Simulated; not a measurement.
The numbers below are computed, except where a source is named.
All-electron atom: a nucleus of charge 96.5 with 96 electrons in [Rn] 5f7 6d1 7s2. Code: a radial shooting solver on a logarithmic mesh with Libxc functionals. Model: Dirac Kohn-Sham, PBE, spin-unpolarised, spherical densities, finite nucleus; open shells fill j = l - 1/2 first; Fermi nuclear charge, rms radius 5.82 fm (estimated from 0.836 A^(1/3) + 0.57 fm).

Normalised radial functions P(r) = r R(r) (large component), r in bohr:

| r | 6d3/2 |
|---|---|
| 0.002979 | 0.0003 |
| 0.004102 | 0.0006 |
| 0.005649 | 0.0012 |
| 0.007718 | 0.0025 |
| 0.01063 | 0.0053 |
| 0.01464 | 0.0109 |
| 0.02 | 0.0213 |
| 0.02754 | 0.0405 |
| 0.03792 | 0.0707 |
| 0.05181 | 0.1077 |
| 0.07135 | 0.1361 |
| 0.09825 | 0.1186 |
| 0.1342 | 0.0247 |
| 0.1848 | -0.1218 |
| 0.2546 | -0.1900 |
| 0.3478 | -0.0599 |
| 0.4789 | 0.1954 |
| 0.6595 | 0.2882 |
| 0.9083 | 0.0496 |
| 1.241 | -0.3385 |
| 1.709 | -0.6142 |
| 2.353 | -0.6439 |
| 3.215 | -0.5017 |
| 4.427 | -0.2945 |
| 6.097 | -0.1229 |
| 8.329 | -0.0343 |
| 11.47 | -0.0050 |

6d3/2: eigenvalue -5.970 eV, 3 radial nodes at r = 0.142, 0.376, 0.947 bohr, <r> = 2.72 bohr, 90 % of the charge inside 4.25 bohr.

The calculation behind this took 0.16 s on one thread (processor not recorded).
